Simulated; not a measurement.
Charge is removed step by step from the 4s1/2 level of Es2+, starting from [Rn] 5f11. All-electron calculation, Dirac Kohn-Sham, PBE, spin-unpolarised, spherical densities, finite nucleus; open shells fill j = l - 1/2 first; Fermi nuclear charge, rms radius 5.85 fm (estimated from 0.836 A^(1/3) + 0.57 fm). Program: a radial shooting solver on a logarithmic mesh with Libxc functionals.

removed (e),E - E(0) (eV),eigenvalue (eV),E minus straight line (eV)
0,0.000,-1837.1,0.000
0.25,460.56,-1847.4,-3.948
0.5,923.73,-1857.9,-5.292
0.75,1389.5,-1868.6,-3.989
1,1858.1,-1879.4,0.000

Removing the whole electron costs 1858.1 eV by Delta-SCF, against 1837.1 eV from minus the eigenvalue at the starting occupation. Slater's transition state (half an electron removed) gives 1857.9 eV. Integrating minus the eigenvalue over the occupation (Janak's theorem) gives 1858.1 eV. The mean slope of the eigenvalue, de/dn, is 42.3 eV per electron.

Timing: 5 timed runs behind this needed 0.21 s of wall time each, on one thread (processor not recorded).
